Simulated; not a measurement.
**Nudged elastic band run: CH$_{8}$Ge**

input.yaml

```yaml
crystal:
  periodic: [false, false, false]
  atoms:
    - { symbol: Ge, position_ang: [-0.14836, 0.340909, 0.187746] }
    - { symbol: C, position_ang: [-0.202159, 0.424221, 2.134832] }
    - { symbol: H, position_ang: [-1.241302, 0.454341, 2.488924] }
    - { symbol: H, position_ang: [0.289143, -0.456137, 2.569758] }
    - { symbol: H, position_ang: [0.313909, 1.324655, 2.493521] }
    - { symbol: H, position_ang: [1.304481, 0.294652, -0.30812] }
    - { symbol: H, position_ang: [-0.835308, 1.573207, -0.419956] }
    - { symbol: H, position_ang: [-0.874, -0.916478, -0.314738] }
    - { symbol: H, position_ang: [1.071061, -2.867255, 0.789158] }
    - { symbol: H, position_ang: [1.562036, -3.076412, 1.327175] }
basis:
  gaussian: { orbitals: def2-SVP }
hamiltonian:
  xc: r2scanh
neb:
  order_check: false
  images: 7
  f_tol: 0.05
  max_iterations: 60
  final_atoms:
    - { symbol: Ge, position_ang: [-0.0716649, -0.4269131, -0.83844185] }
    - { symbol: C, position_ang: [0.31916469, -0.15374677, 3.02873445] }
    - { symbol: H, position_ang: [-0.76849057, -0.15115405, 2.89127745] }
    - { symbol: H, position_ang: [0.55255517, -0.05124919, 4.09537555] }
    - { symbol: H, position_ang: [0.75951228, 0.68552238, 2.47819095] }
    - { symbol: H, position_ang: [1.28626728, 0.24676304, -0.62200431] }
    - { symbol: H, position_ang: [-1.17127367, 0.41735953, -0.19006144] }
    - { symbol: H, position_ang: [-0.34421632, -0.55101573, -2.34148339] }
    - { symbol: H, position_ang: [-0.05660882, -1.82241452, -0.20731563] }
    - { symbol: H, position_ang: [0.73425587, -1.0974486, 2.65402821] }
  initial_path:
    images:
      - { positions_ang: [[-0.14836, 0.340909, 0.187746], [-0.202159, 0.424221, 2.134832], [-1.241302, 0.454341, 2.488924], [0.289143, -0.456137, 2.569758], [0.313909, 1.324655, 2.493521], [1.304481, 0.294652, -0.30812], [-0.835308, 1.573207, -0.419956], [-0.874, -0.916478, -0.314738], [1.071061, -2.867255, 0.789158], [1.562036, -3.076412, 1.327175]] }
      - { positions_ang: [[-0.10417312, 0.2506479, 0.13881622], [-0.15100836, 0.3270416, 2.17642675], [-1.1851467, 0.28830814, 2.53326854], [0.39829698, -0.5189055, 2.60178445], [0.30687403, 1.25606206, 2.53278435], [1.3517361, 0.19294883, -0.35750936], [-0.78284145, 1.49734016, -0.45566208], [-0.84647675, -1.00120149, -0.36192713], [0.95848549, -2.56436814, 0.74726769], [1.29375477, -2.63217055, 1.39305057]] }
      - { positions_ang: [[-0.05998624, 0.1603868, 0.08988644], [-0.09985772, 0.22986219, 2.2180215], [-1.12899139, 0.12227527, 2.57761308], [0.50745096, -0.581674, 2.63381091], [0.29983905, 1.18746912, 2.57204771], [1.39899121, 0.09124565, -0.40689873], [-0.73037489, 1.42147333, -0.49136816], [-0.8189535, -1.08592499, -0.40911627], [0.84590998, -2.26148129, 0.70537737], [1.02547355, -2.18792909, 1.45892615]] }
      - { positions_ang: [[-0.01579936, 0.07012569, 0.04095667], [-0.04870708, 0.13268279, 2.25961625], [-1.07283609, -0.04375759, 2.62195762], [0.61660494, -0.6444425, 2.66583736], [0.29280408, 1.11887618, 2.61131106], [1.44624631, -0.01045752, -0.45628809], [-0.67790834, 1.34560649, -0.52707425], [-0.79143026, -1.17064848, -0.4563054], [0.73333447, -1.95859443, 0.66348706], [0.75719232, -1.74368764, 1.52480172]] }
      - { positions_ang: [[0.02838752, -0.02013541, -0.00797311], [0.00244356, 0.03550338, 2.30121099], [-1.01668078, -0.20979046, 2.66630216], [0.72575892, -0.70721099, 2.69786382], [0.28576911, 1.05028324, 2.65057442], [1.49350142, -0.11216069, -0.50567746], [-0.62544179, 1.26973965, -0.56278033], [-0.76390701, -1.25537198, -0.50349454], [0.62075897, -1.65570757, 0.62159675], [0.4889111, -1.29944618, 1.59067729]] }
      - { positions_ang: [[0.00337441, -0.12182983, -0.2155903], [0.08162384, -0.01180916, 2.48309186], [-0.95463323, -0.19513135, 2.72254598], [0.68245798, -0.54322054, 3.04724175], [0.4042049, 0.95909303, 2.60747855], [1.44169288, -0.02242976, -0.53475917], [-0.76189976, 1.05664462, -0.46960061], [-0.65898434, -1.07928291, -0.96299175], [0.45141702, -1.69738431, 0.41436865], [0.55024729, -1.24894679, 1.85651502]] }
      - { positions_ang: [[-0.02163869, -0.22352425, -0.42320748], [0.16080412, -0.05912169, 2.66497272], [-0.89258568, -0.18047225, 2.7787898], [0.63915704, -0.37923009, 3.39661968], [0.52264069, 0.86790281, 2.56438268], [1.38988435, 0.06730118, -0.56384088], [-0.89835773, 0.84354959, -0.37642088], [-0.55406167, -0.90319385, -1.42248896], [0.28207507, -1.73906104, 0.20714056], [0.61158348, -1.19844739, 2.12235275]] }
      - { positions_ang: [[-0.0466518, -0.32521868, -0.63082466], [0.23998441, -0.10643423, 2.84685359], [-0.83053812, -0.16581315, 2.83503362], [0.59585611, -0.21523964, 3.74599762], [0.64107649, 0.7767126, 2.52128682], [1.33807581, 0.15703211, -0.5929226], [-1.0348157, 0.63045456, -0.28324116], [-0.449139, -0.72710479, -1.88198617], [0.11273312, -1.78073778, -8.753e-05], [0.67291968, -1.147948, 2.38819048]] }
      - { positions_ang: [[-0.0716649, -0.4269131, -0.83844185], [0.31916469, -0.15374677, 3.02873445], [-0.76849057, -0.15115405, 2.89127745], [0.55255517, -0.05124919, 4.09537555], [0.75951228, 0.68552238, 2.47819095], [1.28626728, 0.24676304, -0.62200431], [-1.17127367, 0.41735953, -0.19006144], [-0.34421632, -0.55101573, -2.34148339], [-0.05660882, -1.82241452, -0.20731563], [0.73425587, -1.0974486, 2.65402821]] }
```

Launched with:

```bash
$ dft run input.yaml --threads 2 --pin off --max-ram 3072MiB --backend cpu --events-out ev --progress --plain --runs-dir out
```

Output, in part (warnings, iteration lines, the closing report on the highest movable image, with atoms numbered from 0):

```
NEB end point (image 0): max|allowed force component| = 2.515e-2 eV/Å (the criterion of neb.relax_end_points is 1.000e-2)
NEB end point (image 8): max|allowed force component| = 2.470e-2 eV/Å (the criterion of neb.relax_end_points is 1.000e-2)
NEB iter   1: max|band force component| = 7.508e0 eV/Å  barrier→ = 6.0789 eV  barrier← = 6.5916 eV  Δτ_max = 0.1999 Å  (208 SCF iters)
NEB iter   2: max|band force component| = 3.569e0 eV/Å  barrier→ = 4.0566 eV  barrier← = 4.5693 eV  Δτ_max = 0.2000 Å  (179 SCF iters)
NEB iter   3: max|band force component| = 2.108e0 eV/Å  barrier→ = 2.5192 eV  barrier← = 3.0319 eV  Δτ_max = 0.2000 Å  (171 SCF iters)
NEB iter   4: max|band force component| = 3.106e0 eV/Å  barrier→ = 3.1663 eV  barrier← = 3.6790 eV  Δτ_max = 0.1026 Å  (164 SCF iters)
NEB iter   5: max|band force component| = 1.125e0 eV/Å  barrier→ = 3.5539 eV  barrier← = 4.0666 eV  Δτ_max = 0.2000 Å  (166 SCF iters)
NEB iter   6: max|band force component| = 2.878e0 eV/Å  barrier→ = 3.2815 eV  barrier← = 3.7942 eV  Δτ_max = 0.0999 Å  (169 SCF iters)
NEB iter   7: max|band force component| = 2.365e0 eV/Å  barrier→ = 2.9339 eV  barrier← = 3.4466 eV  Δτ_max = 0.2000 Å  (161 SCF iters)
NEB iter   8: max|band force component| = 4.238e0 eV/Å  barrier→ = 3.0108 eV  barrier← = 3.5235 eV  Δτ_max = 0.0981 Å  (162 SCF iters)
NEB iter   9: max|band force component| = 1.349e0 eV/Å  barrier→ = 2.2860 eV  barrier← = 2.7987 eV  Δτ_max = 0.1855 Å  (159 SCF iters)
NEB iter  10: max|band force component| = 9.575e-1 eV/Å  barrier→ = 2.2672 eV  barrier← = 2.7799 eV  Δτ_max = 0.1377 Å  (154 SCF iters)
NEB iter  11: max|band force component| = 1.739e0 eV/Å  barrier→ = 2.2729 eV  barrier← = 2.7856 eV  CI = image 4  Δτ_max = 0.1969 Å  (156 SCF iters)
NEB iter  12: max|band force component| = 1.239e0 eV/Å  barrier→ = 3.4179 eV  barrier← = 3.9306 eV  CI = image 4  Δτ_max = 0.1013 Å  (168 SCF iters)
NEB iter  13: max|band force component| = 1.287e0 eV/Å  barrier→ = 3.4105 eV  barrier← = 3.9232 eV  CI = image 4  Δτ_max = 0.0999 Å  (161 SCF iters)
NEB iter  14: max|band force component| = 6.128e-1 eV/Å  barrier→ = 3.3387 eV  barrier← = 3.8514 eV  CI = image 4  Δτ_max = 0.1289 Å  (162 SCF iters)
NEB iter  15: max|band force component| = 6.399e-1 eV/Å  barrier→ = 3.3183 eV  barrier← = 3.8310 eV  CI = image 4  Δτ_max = 0.0738 Å  (155 SCF iters)
NEB iter  16: max|band force component| = 2.832e-1 eV/Å  barrier→ = 3.3002 eV  barrier← = 3.8129 eV  CI = image 4  Δτ_max = 0.0359 Å  (153 SCF iters)
NEB iter  17: max|band force component| = 2.684e-1 eV/Å  barrier→ = 3.2973 eV  barrier← = 3.8100 eV  CI = image 4  Δτ_max = 0.0236 Å  (149 SCF iters)
NEB iter  18: max|band force component| = 1.195e-1 eV/Å  barrier→ = 3.2937 eV  barrier← = 3.8064 eV  CI = image 4  Δτ_max = 0.0450 Å  (144 SCF iters)
NEB iter  19: max|band force component| = 8.334e-2 eV/Å  barrier→ = 3.2939 eV  barrier← = 3.8066 eV  CI = image 4  Δτ_max = 0.0191 Å  (148 SCF iters)
NEB iter  20: max|band force component| = 4.189e-2 eV/Å  barrier→ = 3.2938 eV  barrier← = 3.8065 eV  CI = image 4  Δτ_max = 0.0000 Å  (299 SCF iters)
Total energy: -57672.32997064 eV, -2119.4190347119 hartree
Atom 0 at     0.094626    -0.265170    -0.002320 Å, force    -0.009760    -0.030758    -0.003044 eV/Å
Atom 1 at     0.012543    -0.043254     2.279538 Å, force    -0.010893    -0.026982    -0.005893 eV/Å
Atom 2 at    -1.075131     0.057596     2.384105 Å, force     0.000954     0.014946     0.006754 eV/Å
Atom 3 at     0.388394    -0.688631     3.094592 Å, force    -0.002134     0.005734     0.005811 eV/Å
Atom 4 at     0.510538     0.932255     2.344725 Å, force    -0.001064     0.002699     0.001675 eV/Å
Atom 5 at     1.440304     0.038599    -0.673217 Å, force    -0.003486    -0.000754    -0.000252 eV/Å
Atom 6 at    -0.653906     1.123305     0.046262 Å, force    -0.002696     0.006947    -0.000282 eV/Å
Atom 7 at    -0.904388    -1.213941    -0.683789 Å, force     0.020750     0.018630     0.016785 eV/Å
Atom 8 at     0.899753    -1.790674     0.683880 Å, force     0.000859    -0.002706    -0.002076 eV/Å
Atom 9 at     0.526768    -1.054381     1.474524 Å, force     0.007471     0.012243    -0.019479 eV/Å
Dipole moment:    -0.049122     0.103945     0.150926 e Å
```

It converged. Neighbouring images differ by up to 2.9 eV, so the band resolves the path poorly. A vibrational analysis at the climbing image gives one clearly imaginary mode, 1856i cm⁻¹: a first-order saddle point. The orbitals stay closed-shell, which can raise the energy where a bond breaks towards radicals; this wasn't checked here.

Final band (atoms are numbered from 1 in the order of the input):

| image | path coordinate (Å) | energy (eV) | Ge1–C2 (Å) | H9–H10 (Å) | Ge1–H9 (Å) |
| --- | --- | --- | --- | --- | --- |
| 0 | 0.00 | 0.00 | 1.95 | 0.76 | 3.48 |
| 1 | 0.79 | 0.01 | 1.95 | 0.76 | 3.26 |
| 2 | 1.59 | 0.17 | 1.96 | 0.75 | 2.82 |
| 3 | 2.38 | 1.01 | 2.03 | 0.77 | 2.29 |
| 4 | 3.17 | 3.29 | 2.29 | 1.14 | 1.86 |
| 5 | 4.31 | 0.39 | 2.97 | 1.61 | 1.55 |
| 6 | 5.45 | -0.43 | 3.62 | 2.18 | 1.53 |
| 7 | 6.58 | -0.50 | 4.04 | 2.81 | 1.53 |
| 8 | 7.72 | -0.51 | 3.90 | 3.06 | 1.53 |

Run time: 5.4 min on 2 threads of Arm Neoverse V1, on a shared host, peak memory 0.18 GiB.
